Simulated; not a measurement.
Input (wB97M-V/def2-TZVPD):

Input:
```yaml
crystal:
  periodic: [false, false, false]
  atoms:
    - {symbol: Cs, position_ang: [-0.00000000, -0.00000000, -0.35080573]}
    - {symbol: F, position_ang: [0.00000000, 0.00000000, 2.14381277]}
basis:
  gaussian:
    orbitals: def2-TZVPD
hamiltonian:
  xc: {name: wB97M-V}
total_charge: -1
magnetization: {spin_polarized: true, initial_magnetization: 1}
output: {forces: true}
```

Output:

```
WARN dft: RAYON_NUM_THREADS=1 ignored (pool sized by the plan → 1); use --threads N
Functional definition: wB97M-V
integrals: 0.06 GiB planned
506 factors; their error is unknown
integrals: 0.09 GiB planned
211 factors; integrals over basis functions are off by at most 2.6e-5 eV
mean field: 0.52 GiB planned
mean field evaluation 1: about -3170.3976 eV, gradient 1.0e2 eV
mean field evaluation 2: about -3162.5077 eV, gradient 1.8e2 eV
mean field evaluation 4: about -3259.8399 eV, gradient 3.4e1 eV
mean field evaluation 8: about -3265.5615 eV, gradient 3.5e-1 eV
mean field evaluation 16: about -3265.5696 eV, gradient 1.2e-3 eV
mean field -3265.56961887 eV, -120.0074700111 hartree, gradient 2.8e-5 eV, S^2 0.750322; 2 other end points of the search recorded, 0 dependent functions left out
the calculation of the forces begins
reference -3265.56963124 eV, -120.0074704655 hartree; 10, 9 occupied and 62, 63 virtual orbitals, 506 factors
Total energy: -3265.56963124 eV, -120.0074704655 hartree
Atom 0 at    -0.000000    -0.000000    -0.350806 Å, force    -0.000000    -0.000000    -0.071566 eV/Å
Atom 1 at     0.000000     0.000000     2.143813 Å, force     0.000000     0.000000     0.071566 eV/Å
Dipole moment:     0.000000     0.000000    -0.116709 e Å
```
